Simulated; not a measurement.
Species: At59+. Configuration: [Ar] 3d8. All-electron calculation, scalar-relativistic Kohn-Sham, BLYP, spin-polarised, spherical densities, finite nucleus; open shells are filled with parallel spins first (spin-orbit coupling, left out, can overturn this in heavy ions); Fermi nuclear charge, rms radius 5.5391 fm. Program: a radial shooting solver on a logarithmic mesh with Libxc functionals.

Unscreened Slater integrals over Kohn-Sham orbitals (hartree). They are taken over the spin-up orbitals.

integral,value
"F0(3d,3d)",6.2095
"F2(3d,3d)",3.1974
"F4(3d,3d)",2.0653
"F0(3d,3p)",5.7864
"F2(3d,3p)",2.7805
"G1(3d,3p)",2.9906
"G3(3d,3p)",1.9948
"F0(3d,3s)",5.8060
"G2(3d,3s)",2.3868
"F0(3p,3p)",5.5441
"F2(3p,3p)",2.7687
"F0(3p,3s)",5.5507
"G1(3p,3s)",3.6230
"F0(3s,3s)",5.5693

Derived for the open shells (J is the average intra-shell exchange parameter used in DFT+U). 3d: Racah B = F2/49 - 5 F4/441 = 0.04184 hartree, C = 35 F4/441 = 0.1639 hartree, C/B = 3.92, F4/F2 = 0.646, J = (F2 + F4)/14 = 0.3759 hartree.

The calculation behind this needed 0.13 s of wall time on one thread (processor not recorded).
